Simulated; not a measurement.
Reactions of `ClB(Cl)[Si](Cl)(Cl)Cl`.

Isolated molecules relaxed with PBE0-D4/def2-TZVP; ΔE leaves out vibrations. CCSD(T)/CBS adds triple-zeta CCSD(T) − MP2 to the extrapolated MP2 energy (def2 sets, frozen cores). This one scheme is used for every species. Open shells (•) are unrestricted, without spin–orbit coupling. Each species was taken in one conformer, which may not be the lowest.

Question: Order these by ΔE at CCSD(T)/CBS, lowest first. (Best estimate.)
A. `ClB(Cl)[Si](Cl)(Cl)Cl` + `F[SiH2]F` → `F[SiH](F)[Si](Cl)(Cl)Cl` + `ClBCl`
B. `ClB(Cl)[Si](Cl)(Cl)Cl` → boron trichloride + `Cl[Si]Cl`
C. `ClB(Cl)[Si](Cl)(Cl)Cl` → `Cl[B]Cl`• + `Cl[Si](Cl)Cl`•
D. `ClB(Cl)[Si](Cl)(Cl)Cl` + CH₃SH → `CSB(Cl)Cl` + trichlorosilane
E. `ClB(Cl)[Si](Cl)(Cl)Cl` + CH₃OH → `CO[Si](Cl)(Cl)Cl` + `ClBCl`
F. `ClB(Cl)[Si](Cl)(Cl)Cl` + NH₃ → `N[Si](Cl)(Cl)Cl` + `ClBCl`
G. `ClB(Cl)[Si](Cl)(Cl)Cl` + H₂ → trichlorosilane + `ClBCl`
H. `ClB(Cl)[Si](Cl)(Cl)Cl` + `N=C=O` → `O=C=NB(Cl)Cl` + trichlorosilane

Answer: E (-128.4 kJ/mol), H (-107.4 kJ/mol), D (-93.8 kJ/mol), F (-81.0 kJ/mol), G (-34.1 kJ/mol), A (+4.4 kJ/mol), B (+155.9 kJ/mol), C (+377.0 kJ/mol).

Largest T1 diagnostic: 0.018, for `N=C=O`.

Wall times of runs on species here: PBE0-D4/def2-TZVP vibrational analysis (18 runs), 0.15 s to 4.1 min each. They ran on 2 to 4 threads of various AMD EPYC, Arm Neoverse and Intel Xeon processors (where recorded), plus one NVIDIA H100 GPU for one of the runs. Some shared hosts and GPUs; development build.
